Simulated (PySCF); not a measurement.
Substituent effects on chemical shifts

Parent skeleton `[CH3:1][CH:2]([SiH3:3])[C:4]#[N:5]`; one hydrogen on atom 1 is replaced by X. Hydrogens on one atom are averaged.

PySCF 2.14 calculation with GFN2-xTB structure and NMR shieldings at PBE0/pcSseg-1/GIAO; non-relativistic Hamiltonian, gas phase, averaged over atoms made equivalent by symmetry, fast rotation or ring inversion, one computed conformer.

References, each an isolated molecule treated in the same way: TMS for ¹³C and ²⁹Si and ¹H; ¹⁵N against NH3.

Known members:
```csv
X,C1,C2,Si3,C4,N5,H(C1),H(C2),H(Si3)
2-furyl,34.0,10.1,-61.9,125.6,297.5,3.24,2.47,3.62
```

Four more derivatives gave (δ, ppm):
| compound | C1 | C2 | Si3 | C4 | N5 | H(C1) | H(C2) | H(Si3) |
| --- | --- | --- | --- | --- | --- | --- | --- | --- |
| 1 | 66.6 | 10.5 | -63.7 | 123.0 | 302.6 | 4.40 | 2.44 | 4.07 |
| 2 | 31.5 | 9.8 | -59.3 | 124.9 | 301.1 | 1.77 | 2.37 | 4.10 |
| 3 | 67.4 | 15.3 | -68.2 | 123.7 | 301.4 | 4.05 | 2.55 | 4.06 |
| 4 | 49.5 | 3.9 | -60.5 | 125.7 | 299.6 | 2.97 | 2.24 | 4.05 |

Problem. Their substituents are CH2CN, CHO, OCOCH3, OSiH3. Which is which?

Solution. 1: X = OCOCH3 (CC(=O)OC[C@H]([SiH3])C#N); 2: X = CH2CN (N#CCC[C@H]([SiH3])C#N); 3: X = OSiH3 (N#C[C@H]([SiH3])CO[SiH3]); 4: X = CHO (N#C[C@H]([SiH3])CC=O).

Experimental scales use liquid or dissolved standards, which lie at an offset from isolated NH3 (liquid NH3: subtract about 20 ppm). Unscaled 15N shifts of sp2 nitrogen come out 20 to 40 ppm too high even then.

Timing: 5 timed runs behind this (PBE0/pcSseg-1 NMR shielding; inputs of 14 to 19 atoms) took 64 s to 1.8 min of wall time each (median 79 s), on one thread of Intel Xeon at 2.5 GHz. The hosts were shared with other jobs.
